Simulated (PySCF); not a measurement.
PySCF input for C3H7BFN, SMILES CB(N)/C=C\F, PBE/def2-TZVP. Geometry optimised at ωB97X-D3(BJ)/def2-SVP. The structure was generated by enumeration; whether it is a known compound was not checked. One conformer was computed; it need not be the lowest.

```python
import numpy as np
from pyscf import gto, scf, dft, lo
from pyscf.data import radii
from pyscf.prop.polarizability import rks as pol

mol = gto.M(
    atom='''
    C    -0.47688845   -2.39248015    0.00000000
    B     0.05191684   -0.89581183   -0.00000000
    N     1.42660389   -0.62074393    0.00000000
    C    -1.00097078    0.28559162   -0.00000000
    C    -0.74181054    1.59168555   -0.00000000
    F     0.51188208    2.08744982    0.00000000
    H    -1.11651969   -2.57110269    0.88212636
    H    -1.11651969   -2.57110269   -0.88212636
    H     0.32278714   -3.15065677   -0.00000000
    H     1.79949989    0.31986966   -0.00000000
    H     2.12536033   -1.35275953   -0.00000000
    H    -2.07159082    0.04988954    0.00000000
    H    -1.47774874    2.40429868    0.00000001
    ''',
    basis='def2-TZVP',
    charge=0,
    spin=0,
    symmetry=True,
    max_memory=1600,
    verbose=4,
)
mf = dft.RKS(mol, xc='pbe').density_fit(auxbasis='def2-universal-jkfit')
mf.grids.level = 3
mf.conv_tol = 1e-10
mf.max_cycle = 100
mf.kernel()
mf.analyze()

# [left out here: the lines that compute and print the populations, bond orders and multipoles]
```

It prints:

```
[...]
MO #204 (A' #138), energy= 4.88249927297133 occ= 0
MO #205 (A' #139), energy= 5.01097962371884 occ= 0
MO #206 (A' #140), energy= 5.06873414400622 occ= 0
MO #207 (A' #141), energy= 5.11125187948318 occ= 0
MO #208 (A' #142), energy= 5.1760868505916 occ= 0
MO #209 (A' #143), energy= 5.29180252366355 occ= 0
MO #210 (A' #144), energy= 5.74277298664476 occ= 0
MO #211 (A" #67), energy= 6.7193322308131 occ= 0
MO #212 (A' #145), energy= 6.73191658035196 occ= 0
MO #213 (A" #68), energy= 6.8188028108173 occ= 0
MO #214 (A' #146), energy= 6.85941373127675 occ= 0
MO #215 (A" #69), energy= 7.06823849248712 occ= 0
MO #216 (A' #147), energy= 7.20836093649762 occ= 0
MO #217 (A' #148), energy= 7.29676378805959 occ= 0
MO #218 (A" #70), energy= 8.15649913157637 occ= 0
MO #219 (A' #149), energy= 8.27117345845556 occ= 0
MO #220 (A" #71), energy= 8.57634438087427 occ= 0
MO #221 (A' #150), energy= 8.70308340970808 occ= 0
MO #222 (A' #151), energy= 8.83924952720519 occ= 0
MO #223 (A' #152), energy= 15.3286353439829 occ= 0
MO #224 (A' #153), energy= 21.9509448480603 occ= 0
MO #225 (A' #154), energy= 22.1168746928145 occ= 0
MO #226 (A' #155), energy= 22.5485143333417 occ= 0
MO #227 (A' #156), energy= 31.5773919353825 occ= 0
MO #228 (A' #157), energy= 56.679427460246 occ= 0
 ** Mulliken pop on meta-lowdin orthogonal AOs  **
 ** Mulliken pop  **
pop of  0 C 1s            1.99985
pop of  0 C 2s            1.03706
pop of  0 C 3s            0.00192
pop of  0 C 4s            0.00106
pop of  0 C 5s            0.00003
pop of  0 C 2px           1.12940
pop of  0 C 2py           1.17398
pop of  0 C 2pz           1.10953
pop of  0 C 3px           0.00170
pop of  0 C 3py           0.00123
pop of  0 C 3pz           0.00120
pop of  0 C 4px           0.00034
pop of  0 C 4py           0.00061
pop of  0 C 4pz           0.00003
pop of  0 C 3dxy          0.00054
pop of  0 C 3dyz          0.00003
pop of  0 C 3dz^2         0.00054
pop of  0 C 3dxz          0.00092
pop of  0 C 3dx2-y2       0.00030
pop of  0 C 4dxy          0.00035
pop of  0 C 4dyz          0.00013
pop of  0 C 4dz^2         0.00013
pop of  0 C 4dxz          0.00018
pop of  0 C 4dx2-y2       0.00012
pop of  0 C 4f-3          0.00034
pop of  0 C 4f-2          0.00001
pop of  0 C 4f-1          0.00006
pop of  0 C 4f+0          0.00001
pop of  0 C 4f+1          0.00114
pop of  0 C 4f+2          0.00005
pop of  0 C 4f+3          0.00040
pop of  1 B 1s            1.99958
pop of  1 B 2s            0.76783
pop of  1 B 3s            0.00326
pop of  1 B 4s            0.00029
pop of  1 B 5s            0.00058
pop of  1 B 2px           0.74154
pop of  1 B 2py           0.82839
pop of  1 B 2pz           0.50321
pop of  1 B 3px           0.00691
pop of  1 B 3py           0.00576
pop of  1 B 3pz           0.00172
pop of  1 B 4px           0.00152
pop of  1 B 4py           0.00070
pop of  1 B 4pz           0.00066
pop of  1 B 3dxy          0.00079
pop of  1 B 3dyz          0.00039
pop of  1 B 3dz^2         0.00097
pop of  1 B 3dxz          0.00284
pop of  1 B 3dx2-y2       0.00096
pop of  1 B 4dxy          0.00044
pop of  1 B 4dyz          0.00010
pop of  1 B 4dz^2         0.00005
pop of  1 B 4dxz          0.00004
pop of  1 B 4dx2-y2       0.00083
pop of  1 B 4f-3          0.00026
pop of  1 B 4f-2          0.00005
pop of  1 B 4f-1          0.00036
pop of  1 B 4f+0          0.00024
pop of  1 B 4f+1          0.00044
pop of  1 B 4f+2          0.00007
pop of  1 B 4f+3          0.00029
pop of  2 N 1s            1.99989
pop of  2 N 2s            1.24048
pop of  2 N 3s            0.00202
pop of  2 N 4s            0.00105
pop of  2 N 5s            0.00003
pop of  2 N 2px           1.30855
pop of  2 N 2py           1.23862
pop of  2 N 2pz           1.60177
pop of  2 N 3px           0.00137
pop of  2 N 3py           0.00197
pop of  2 N 3pz           0.01301
pop of  2 N 4px           0.00035
pop of  2 N 4py           0.00075
pop of  2 N 4pz           0.00053
pop of  2 N 3dxy          0.00107
pop of  2 N 3dyz          0.00003
pop of  2 N 3dz^2         0.00272
pop of  2 N 3dxz          0.00007
pop of  2 N 3dx2-y2       0.00070
pop of  2 N 4dxy          0.00021
pop of  2 N 4dyz          0.00001
pop of  2 N 4dz^2         0.00022
pop of  2 N 4dxz          0.00008
pop of  2 N 4dx2-y2       0.00008
pop of  2 N 4f-3          0.00035
pop of  2 N 4f-2          0.00000
pop of  2 N 4f-1          0.00043
pop of  2 N 4f+0          0.00028
pop of  2 N 4f+1          0.00042
pop of  2 N 4f+2          0.00000
pop of  2 N 4f+3          0.00078
pop of  3 C 1s            1.99985
pop of  3 C 2s            1.01289
pop of  3 C 3s            0.00331
pop of  3 C 4s            0.00060
pop of  3 C 5s            0.00007
pop of  3 C 2px           1.13067
pop of  3 C 2py           1.08266
pop of  3 C 2pz           1.01694
pop of  3 C 3px           0.00332
pop of  3 C 3py           0.00409
pop of  3 C 3pz           0.00294
pop of  3 C 4px           0.00048
pop of  3 C 4py           0.00114
pop of  3 C 4pz           0.00016
pop of  3 C 3dxy          0.00062
pop of  3 C 3dyz          0.00055
pop of  3 C 3dz^2         0.00210
pop of  3 C 3dxz          0.00016
pop of  3 C 3dx2-y2       0.00125
pop of  3 C 4dxy          0.00040
pop of  3 C 4dyz          0.00018
pop of  3 C 4dz^2         0.00009
pop of  3 C 4dxz          0.00008
pop of  3 C 4dx2-y2       0.00058
pop of  3 C 4f-3          0.00067
pop of  3 C 4f-2          0.00003
pop of  3 C 4f-1          0.00045
pop of  3 C 4f+0          0.00029
pop of  3 C 4f+1          0.00042
pop of  3 C 4f+2          0.00004
pop of  3 C 4f+3          0.00058
pop of  4 C 1s            1.99986
pop of  4 C 2s            0.97786
pop of  4 C 3s            0.00605
pop of  4 C 4s            0.00061
pop of  4 C 5s            0.00013
pop of  4 C 2px           0.74198
pop of  4 C 2py           1.06736
pop of  4 C 2pz           0.99974
pop of  4 C 3px           0.01009
pop of  4 C 3py           0.00832
pop of  4 C 3pz           0.00047
pop of  4 C 4px           0.00048
pop of  4 C 4py           0.00094
pop of  4 C 4pz           0.00013
pop of  4 C 3dxy          0.00218
pop of  4 C 3dyz          0.00109
pop of  4 C 3dz^2         0.00162
pop of  4 C 3dxz          0.00271
pop of  4 C 3dx2-y2       0.00331
pop of  4 C 4dxy          0.00069
pop of  4 C 4dyz          0.00004
pop of  4 C 4dz^2         0.00005
pop of  4 C 4dxz          0.00009
pop of  4 C 4dx2-y2       0.00014
pop of  4 C 4f-3          0.00062
pop of  4 C 4f-2          0.00008
pop of  4 C 4f-1          0.00072
pop of  4 C 4f+0          0.00036
pop of  4 C 4f+1          0.00042
pop of  4 C 4f+2          0.00001
pop of  4 C 4f+3          0.00059
pop of  5 F 1s            1.99995
pop of  5 F 2s            1.83139
pop of  5 F 3s            0.00420
pop of  5 F 4s            0.00056
pop of  5 F 5s            0.00002
pop of  5 F 2px           1.60088
pop of  5 F 2py           1.90293
pop of  5 F 2pz           1.89508
pop of  5 F 3px           0.00201
pop of  5 F 3py           0.00309
pop of  5 F 3pz           0.00182
pop of  5 F 4px           0.00014
pop of  5 F 4py           0.00008
pop of  5 F 4pz           0.00012
pop of  5 F 3dxy          0.00196
pop of  5 F 3dyz          0.00022
pop of  5 F 3dz^2         0.00103
pop of  5 F 3dxz          0.00111
pop of  5 F 3dx2-y2       0.00199
pop of  5 F 4dxy          0.00021
pop of  5 F 4dyz          0.00001
pop of  5 F 4dz^2         0.00013
pop of  5 F 4dxz          0.00008
pop of  5 F 4dx2-y2       0.00021
pop of  5 F 4f-3          0.00012
pop of  5 F 4f-2          0.00002
pop of  5 F 4f-1          0.00001
pop of  5 F 4f+0          0.00002
pop of  5 F 4f+1          0.00007
pop of  5 F 4f+2          0.00002
pop of  5 F 4f+3          0.00006
pop of  6 H 1s            0.86542
pop of  6 H 2s            0.00359
pop of  6 H 3s            0.00224
pop of  6 H 2px           0.00022
pop of  6 H 2py           0.00013
pop of  6 H 2pz           0.00035
pop of  7 H 1s            0.86542
pop of  7 H 2s            0.00359
pop of  7 H 3s            0.00224
pop of  7 H 2px           0.00022
pop of  7 H 2py           0.00013
pop of  7 H 2pz           0.00035
pop of  8 H 1s            0.88437
pop of  8 H 2s            0.00355
pop of  8 H 3s            0.00209
pop of  8 H 2px           0.00028
pop of  8 H 2py           0.00034
pop of  8 H 2pz           0.00005
pop of  9 H 1s            0.74411
pop of  9 H 2s            0.00579
pop of  9 H 3s            0.00439
pop of  9 H 2px           0.00017
pop of  9 H 2py           0.00060
pop of  9 H 2pz           0.00127
pop of  10 H 1s           0.75268
pop of  10 H 2s           0.00547
pop of  10 H 3s           0.00429
pop of  10 H 2px          0.00028
pop of  10 H 2py          0.00035
pop of  10 H 2pz          0.00134
pop of  11 H 1s           0.85810
pop of  11 H 2s           0.00444
pop of  11 H 3s           0.00246
pop of  11 H 2px          0.00060
pop of  11 H 2py          0.00010
pop of  11 H 2pz          0.00033
pop of  12 H 1s           0.87000
pop of  12 H 2s           0.00601
pop of  12 H 3s           0.00317
pop of  12 H 2px          0.00059
pop of  12 H 2py          0.00065
pop of  12 H 2pz          0.00021
 [note: PySCF takes these on meta-Lowdin orbitals]
 ** Mulliken atomic charges  **
charge of    0C =     -0.46320
charge of    1B =      0.12889
charge of    2N =     -0.41785
charge of    3C =     -0.26760
charge of    4C =      0.17128
charge of    5F =     -0.24955
charge of    6H =      0.12805
charge of    7H =      0.12805
charge of    8H =      0.10933
charge of    9H =      0.24366
charge of   10H =      0.23559
charge of   11H =      0.13397
charge of   12H =      0.11937
Dipole moment(X, Y, Z, Debye):  0.22625,  0.02469,  0.00000
Mulliken charges [-0.4577  0.2018 -0.4204 -0.2734  0.0916 -0.1773  0.1313  0.1313  0.1036
  0.2301  0.22    0.1096  0.1093] spin [0. 0. 0. 0. 0. 0. 0. 0. 0. 0. 0. 0. 0.]
lowdin charges [-0.2699 -0.6919  0.088  -0.1243 -0.2628  0.1775  0.1494  0.1494  0.1339
  0.176   0.1789  0.1699  0.1259] spin [0. 0. 0. 0. 0. 0. 0. 0. 0. 0. 0. 0. 0.]
meta_lowdin charges [-0.4632  0.1289 -0.4178 -0.2676  0.1713 -0.2495  0.128   0.128   0.1093
  0.2437  0.2356  0.134   0.1194] spin [0. 0. 0. 0. 0. 0. 0. 0. 0. 0. 0. 0. 0.]
IAO charges [-0.578   0.2235 -0.5243 -0.3315  0.1554 -0.256   0.1569  0.1569  0.1381
  0.2754  0.2697  0.1645  0.1495] spin [0. 0. 0. 0. 0. 0. 0. 0. 0. 0. 0. 0. 0.]
bond order C1-B2: Mayer 1.031, Wiberg (Lowdin) 1.281
bond order C1-N3: Mayer -0.005, Wiberg (Lowdin) 0.133
bond order B2-N3: Mayer 1.425, Wiberg (Lowdin) 1.833
bond order C1-C4: Mayer -0.021, Wiberg (Lowdin) 0.128
bond order B2-C4: Mayer 1.005, Wiberg (Lowdin) 1.152
bond order N3-C4: Mayer -0.005, Wiberg (Lowdin) 0.129
bond order B2-C5: Mayer 0.053, Wiberg (Lowdin) 0.298
bond order C4-C5: Mayer 1.848, Wiberg (Lowdin) 2.052
bond order C4-F6: Mayer 0.007, Wiberg (Lowdin) 0.179
bond order C5-F6: Mayer 1.043, Wiberg (Lowdin) 1.737
bond order C1-H7: Mayer 0.943, Wiberg (Lowdin) 0.857
bond order B2-H7: Mayer 0.018, Wiberg (Lowdin) 0.123
bond order C1-H8: Mayer 0.943, Wiberg (Lowdin) 0.857
bond order B2-H8: Mayer 0.018, Wiberg (Lowdin) 0.123
bond order C1-H9: Mayer 0.956, Wiberg (Lowdin) 0.874
bond order B2-H9: Mayer 0.013, Wiberg (Lowdin) 0.111
bond order B2-H10: Mayer 0.027, Wiberg (Lowdin) 0.132
bond order N3-H10: Mayer 0.899, Wiberg (Lowdin) 0.886
bond order B2-H11: Mayer 0.021, Wiberg (Lowdin) 0.134
bond order N3-H11: Mayer 0.913, Wiberg (Lowdin) 0.892
bond order C4-H12: Mayer 0.912, Wiberg (Lowdin) 0.781
bond order C5-H12: Mayer 0.029, Wiberg (Lowdin) 0.136
bond order C4-H13: Mayer -0.023, Wiberg (Lowdin) 0.108
bond order C5-H13: Mayer 0.974, Wiberg (Lowdin) 0.872
dipole / D [0.2262 0.0247 0.    ] traceless quadrupole (Buckingham) / D A [[ 6.1912 -5.0442 -0.    ]
 [-5.0442 -1.2389  0.    ]
 [-0.      0.     -4.9524]]
ESP charges [-0.8794  0.9471 -1.1363 -0.6971  0.1694 -0.1645  0.1891  0.1891  0.1866
  0.4466  0.4164  0.2154  0.1175]
Isotropic polarizability 61.4202258787
Polarizability anisotropy 29.5731818351
```

The run converged.

Cost: around 100 core-seconds (rough).
